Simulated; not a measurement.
A made-up structure of CH2BOSi, doublet:

```
6
angstrom
B 0.4362 -0.2220 -0.6944
O 0.9183 0.6369 0.2634
C -0.4055 0.3492 0.6861
Si -1.5387 0.4028 -0.7182
H 1.8239 0.9702 0.3615
H -0.4388 -0.0642 1.6933
```

It is relaxed with PBE-D4/def2-SVP and then PBE0-D4/def2-TZVP. Atoms count as bonded within 1.22 times the sum of their covalent radii (H–H: 0.88 Å). The end point is not checked to be a true minimum.

Task: Does its bonding change? (A judgement: the text doesn't fix the answer.)

Result: Computed: Yes. Formed: none; broken: O2–C3.

Where it ends: The first stage lowers the energy by 4.83 eV in 17 steps. It ends as CH₂BOSi ([OH][B]1[CH][Si]1):
```
6
angstrom
B 0.3151 0.4339 -0.1104
O 1.5788 0.7426 -0.4115
C -0.8133 0.0786 0.7574
Si -1.5918 0.1215 -0.8035
H 2.1900 0.7740 0.3310
H -0.8835 -0.0777 1.8288
```

Labels in which every atom is bracketed show which atoms are joined, not bond orders.

For scale, one of the runs: PBE0-D4/def2-TZVP relaxation, 142 basis functions, launched by `dft run in.yaml --threads 2 --pin off --events-out ev --progress --plain --max-ram 4352MiB`. Hardware: 2 CPU threads of an Arm Neoverse V2, shared host. Wall time about 31 s.
